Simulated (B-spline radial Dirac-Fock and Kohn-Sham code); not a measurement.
The Hs atom: differential elastic cross section for positrons at 727 eV

These are calculated numbers from an atomic code on a B-spline grid; the model is relativistic (Dirac) partial waves in the static field of the Dirac-Fock atom, without polarisation or absorption potentials.

The run's input, task.json:

```json
{"items": [{
  "Z": 108,
  "q": 0,
  "cfg": [[1, 0, 2], [2, 0, 2], [2, 1, 6], [3, 0, 2], [3, 1, 6], [3, 2, 10], [4, 0, 2], [4, 1, 6], [4, 2, 10], [4, 3, 14], [5, 0, 2], [5, 1, 6], [5, 2, 10], [5, 3, 14], [6, 0, 2], [6, 1, 6], [6, 2, 6], [7, 0, 2]],
  "A": 269,
  "rrms": 5.9666,
  "do": "elastic",
  "energies": [[727.0, 1]],
  "theta": [0, 10, 20, 30, 40, 50, 60, 70, 80, 90, 100, 110, 120, 130, 140, 150, 160, 170, 180]
}]}
```

Run with: `python xray2_run.py task.json out`

```tsv
θ (°)	dσ/dΩ (Å²/sr)
0	41.7
10	7.56
20	1.08
30	0.380
40	0.184
50	0.106
60	0.0675
70	0.0468
80	0.0344
90	0.0266
100	0.0214
110	0.0178
120	0.0153
130	0.0135
140	0.0122
150	0.0113
160	0.0107
170	0.0104
180	0.0103
```

The total elastic cross section is 3.39 Å², the first transport cross section 0.390 Å² and the second, weighted with (3/2) sin²θ, 0.697 Å². The mean deflection is ⟨1 − cos θ⟩ = 0.115, and 3.0 % of the collisions scatter beyond 90°.

Phase shifts modulo π (rad) for κ = −1 to −5: 1.531, -0.387, 0.531, 1.204, -1.448.
